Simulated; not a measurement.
Valence configurations of the radon ion Rn3+. Calculated with a radial shooting solver on a logarithmic mesh with Libxc functionals: Dirac Kohn-Sham, PBEsol, spin-unpolarised, spherical densities, point nucleus; open shells fill j = l - 1/2 first. Energies are relative to [Hg] 6p3; eigenvalues in eV.

| valence | E (eV) | e(4f5/2) | e(4f7/2) | e(5d3/2) | e(5d5/2) | e(6p1/2) |
|---|---|---|---|---|---|---|
| [Hg] 6p3 | 0.000 | -250.37 | -243.32 | -78.959 | -74.493 | -37.702 |
| [Xe] 4f14 5d10 6s1 6p4 | 17.595 | -252.42 | -245.38 | -80.806 | -76.315 | -38.736 |
| [Xe] 4f14 5d10 6p5 | 35.469 | -254.43 | -247.39 | -82.607 | -78.091 | -39.728 |
| [Xe] 4f14 5d9 6s2 6p4 | 43.420 | -257.90 | -250.85 | -84.519 | -79.900 | -39.871 |
| [Xe] 4f14 5d9 6s1 6p5 | 61.922 | -259.90 | -252.85 | -86.299 | -81.656 | -40.850 |
| [Xe] 4f14 5d8 6s2 6p5 | 90.471 | -265.46 | -258.40 | -90.004 | -85.233 | -41.958 |
| [Xe] 4f13 5d10 6s2 6p4 | 220.95 | -273.74 | -266.51 | -87.179 | -82.344 | -40.231 |
| [Xe] 4f13 5d10 6s1 6p5 | 239.69 | -275.75 | -268.52 | -88.980 | -84.121 | -41.220 |
| [Xe] 4f13 5d9.5 6s1.5 6p5 | 254.69 | -278.57 | -271.34 | -90.880 | -85.957 | -41.783 |
| [Xe] 4f13 5d9 6s2 6p5 | 270.22 | -281.42 | -274.18 | -92.782 | -87.794 | -42.343 |

NIST lists [Hg] 6p3 as the ground configuration; this level of theory agrees among the configurations tried. The energies are those of spherical spin-averaged densities, not of single terms.

Time and hardware: 10 timed runs behind this took 0.14 to 0.15 s of wall time each (median 0.14 s), on one thread (processor not recorded).
